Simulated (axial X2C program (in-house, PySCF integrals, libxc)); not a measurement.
## Spin–orbit effects down a group: molecules with Li (ions), CCSD(T)

Computed with an in-house all-electron X2C program for linear molecules (integrals from PySCF), spin-free (one-electron X2C) or two-component (2c: spin–orbit coupling with atomic mean-field Coulomb and Gaunt terms, which also bring small scalar terms), in Dyall basis sets with cores contracted in-house; open shells are unrestricted.

Basis sets: At dyall-cv3z, Br dyall-cv3z, I dyall-cv3z, Li dyall-cv3z. Frozen shells (counts by l): LiBr⁺ Br 3s2p1d, Li 1s, 7 electrons correlated; LiI⁺ I 4s3p2d, Li 1s, 7 electrons correlated; LiAt⁺ At 5s4p3d1f, Li 1s, 7 electrons correlated. Coupled cluster in natural virtuals with an MP2 remainder. Where the outer core of a metal is frozen, bonds come out longer and ionisation energies lower.

```tsv
molecule	spin-free state	Re (Å)	ωe (cm⁻¹)	De (eV)	2c state	Re 2c (Å)	ωe 2c (cm⁻¹)	De 2c (eV)
LiBr⁺	M_S = 1/2, Λ = 1	2.556	288.7	0.56	Ω = 3/2	2.557	289.0	0.57
LiI⁺	M_S = 1/2, Λ = 1	2.759	282.7	0.66	Ω = 3/2	2.762	282.5	0.68
LiAt⁺	M_S = 1/2, Λ = 1	2.840	277.5	0.71	Ω = 3/2	2.862	272.6	0.75
```

Task: Work out the shifts from the spin-free to the two-component result.

Result: 

| molecule | 2c state | ΔRe (Å) | Δωe (cm⁻¹) | ΔDe (eV) |
| --- | --- | --- | --- | --- |
| LiBr⁺ | Ω = 3/2 | 0.001 | noise | 0.01 |
| LiI⁺ | Ω = 3/2 | 0.003 | -0.2 | 0.02 |
| LiAt⁺ | Ω = 3/2 | 0.022 | -4.9 | 0.04 |

Shifts of one unit in the last digit are rounding. Where the truncated virtual spaces of the two runs make Δωe unreliable it is marked noise.

Fragments in 2c: Br + Li+, I + Li+, At + Li+. Each entry is the lowest single determinant of a limited PBE0 search at one distance. De goes to single-determinant-based atoms at the same level (for ions the charge split of lowest energy) and is withheld (n/a) where an atom does not fit its ground term or J level. Main or longest-lived isotopes.

Timing: 6 timed runs behind this (inputs of 2 atoms) took 3.2 to 11 s of wall time each (median 4.2 s), on one thread of various AMD EPYC and Arm Neoverse processors. The hosts were shared, so the times are rough.
